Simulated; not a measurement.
One start relaxed at several levels (unnamed code in def2-TZVP; correlated levels with the program's default frozen cores; r2SCANh unrestricted, CAM-B3LYP unrestricted, MP2 restricted, CCSD(T) restricted): [BrSi]+, multiplicity 1.

```xyz
2

Si     0.0380    -0.0537    -1.0687
Br    -0.0380     0.0537     1.0687
```
Charge +1, spin multiplicity 1.

MP2 started from a stationary point reached with r2SCANh/def2-TZVP; CCSD(T) started from a stationary point reached with r2SCANh/def2-TZVP. Bonds are judged by distance (1.2 times the sum of covalent radii, 1.32 for bridging hydrogen, 1.5 where pieces are held stiffly; atoms across a flat four-ring of two O, N, S or halogen bridges, and doubly bridged s-block atoms, are not joined).

```csv
level,first stationary point,lowering from it (kcal/mol),final structure,point group,Br–Si bonds (Å),lowest mode (cm⁻¹),"rough cost (core-s, shared machine)"
r2SCANh,minimum,0.0,same bonds,C∞v,2.109,530,40
CAM-B3LYP,minimum,0.0,same bonds,C∞v,2.103,536,30
MP2,minimum,0.0,same bonds,C∞v,2.103,547,30 (from a pre-relaxed start)
CCSD(T),minimum,0.0,same bonds,C∞v,___,___,200 (from a pre-relaxed start)
```

**Question.** Estimate the withheld CCSD(T) entries.

**Answer.** 
- CCSD(T), Br–Si bonds (Å): 2.112
- CCSD(T), lowest mode (cm⁻¹): 534

No other multiplicity that converged ends lower.
r2SCANh, CAM-B3LYP: At the end point <S²> = 0.00.
